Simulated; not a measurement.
Ionisation ladder of uranium, from U88+ to U91+. Each ion is in the ground configuration listed by NIST, and IE = E(next ion) - E(this ion), with E = 0 for the bare nucleus. Method: scalar-relativistic Kohn-Sham, PBE, spin-unpolarised, spherical densities, point nucleus; computed with a radial shooting solver on a logarithmic mesh with Libxc functionals.

species  configuration  IE, Delta-SCF (eV)  -e(HOMO) (eV)  HOMO  <r> HOMO (bohr)  IE, NIST (eV)    kind  error (eV)
U88+          [He] 2s2               32542          32346    2s           0.0553          32400  theory      +142.1
U89+          [He] 2s1               32945          32751    2s           0.0551          32837  theory      +108.4
U90+              [He]              130515         129653    1s           0.0136         129570  theory      +945.4
U91+               1s1              132125         131364    1s           0.0135       131816.2  theory      +308.6

Reference values: NIST Atomic Spectra Database (exp. = measured, semi-emp. = semi-empirical, theory = theoretical value adopted there). Errors are taken from the NIST values before rounding. The ionisation energy per charge of the ion left behind rises most, in proportion, at U90+ ([He]), from 366.05 to 1434.2 eV. Spin polarisation and multiplet splitting are left out, so open shells lie too high by an amount that depends on their filling. Nuclear size, the Breit interaction and QED, all absent here, shift the 1s and 2s values of heavy ions.

Beside tabulated values, note that spin-unpolarised runs miss the spin-polarisation part of the exchange energy of open shells, and scalar-relativistic runs lack spin-orbit coupling.

Run times: 4 timed runs behind this took 0.03 s of wall time each, on one thread (processor not recorded).
